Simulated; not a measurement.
The gradient vanishes at this geometry of BF4 (point group D4h).

```xyz
5

B      0.0000     0.0000     0.0000
F      1.4547     0.0000     0.0000
F      0.0000     1.4547     0.0000
F     -1.4547     0.0000     0.0000
F      0.0000    -1.4547     0.0000
```
Charge 0, spin multiplicity 2.

Q: A frequency calculation with PBE-D3(BJ)/def2-TZVP, unrestricted as run follows. What does it show?

A: First-order saddle, 217i cm⁻¹. Harmonic wavenumbers (cm⁻¹): 217i, 262, 262, 336, 505, 708, 719, 774, 774. The lowest imaginary mode moves mainly F2, F3, F4, F5. Stepping along it and relaxing lowers the energy by 197.4 kJ/mol: the bonds are kept, in a shape that is tetrahedral (that point against this one: B–F 1.40 against 1.45 Å; sorted bond angles differing by up to 67°), and the point group is then D2d (minimum). The finite-difference Hessian keeps the D3 coordination weights fixed. At the final point <S²> = 0.75.
